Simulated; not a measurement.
The numbers below are computed, except where a source is named.
Correlation energies from several functionals, in hartree. Species: Rf2+ [Rn] 5f14 7s2; Hg [Hg]; Ge2+ [Ar] 3d10 4s2. Code: a radial shooting solver on a logarithmic mesh with Libxc functionals. Model: non-relativistic Kohn-Sham, exchange-only LDA, spin-polarised, spherical densities, point nucleus. Every spin shell is full or empty, so the densities are truly spherical. Functionals are evaluated on that one density, not self-consistently.

| functional | Rf2+ | Hg | Ge2+ |
|---|---|---|---|
| PW92 | -11.117 | -8.3188 | -2.7661 |
| VWN5 | -11.160 | -8.3525 | -2.7791 |
| PZ | -11.132 | -8.3257 | -2.7625 |
| PBEsol | -7.4462 | -5.4844 | -1.6670 |
| LYP | -5.7070 | -4.3429 | -1.4781 |
| P86 | -7.4905 | -5.5063 | -1.6543 |
| PW91 | -7.1568 | -5.2536 | -1.5820 |
| OP (B88) | -5.6225 | -4.2538 | -1.4259 |
| revTPSS | -6.7348 | -4.9400 | -1.4801 |
| SCAN | -6.7675 | -4.9435 | -1.4705 |
| r2SCAN | -6.7704 | -4.9593 | -1.4807 |
| B95 | -8.3963 | -6.0705 | -1.7601 |
| Tao-Mo | -6.5726 | -4.7892 | -1.3893 |

Run times: 3 timed runs behind this took 0.2 to 0.46 s of wall time each, on one thread (processor not recorded).
